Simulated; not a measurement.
A geometry relaxed with B3LYP-D3(BJ)/def2-TZVP, charge 0, multiplicity 1:

```xyz
4

In     0.0000     0.0000     0.0000
H     -1.4343    -0.9680    -0.0203
H     -0.1213     1.7262     0.0137
H      1.5556    -0.7582     0.0066
```

Write the SMILES and the bond lengths and angles.

`[InH3]`
Bond lengths (Å): In1–H2 1.730, In1–H3 1.730, In1–H4 1.730. Angles (°): H2–In1–H3 120.0, H2–In1–H4 120.0, H3–In1–H4 120.0.
